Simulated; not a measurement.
Values are calculated unless marked as measured or tabulated.
Removal energies from the tennessine ion Ts10+, [Rn] 5f14 6d(3/2: 4, 5/2: 3), by Delta-SCF beside the eigenvalue of the level emptied. Level of theory: Dirac Kohn-Sham, BLYP, spin-unpolarised, spherical densities, finite nucleus; Fermi nuclear charge, rms radius of each element as measured or else 0.836 A^(1/3) + 0.57 fm (a radial shooting solver on a logarithmic mesh with Libxc functionals). Sub-shells are occupied by j as written (lower j first in brackets).

removed from                              final configuration  Delta-SCF (eV)  -eigenvalue (eV)
6d5/2                            [Rn] 5f14 6d(3/2: 4, 5/2: 2)          165.10            156.25
6d3/2                            [Rn] 5f14 6d(3/2: 3, 5/2: 3)          173.24            164.06
6p3/2         [Hg] 5f14 6p(1/2: 2, 3/2: 3) 6d(3/2: 4, 5/2: 3)          233.13            222.92
5f7/2              [Rn] 5f(5/2: 6, 7/2: 7) 6d(3/2: 4, 5/2: 3)          286.79            272.26

Timing: 5 timed runs behind this took 0.25 to 0.26 s of wall time each (median 0.25 s), on one thread (processor not recorded).
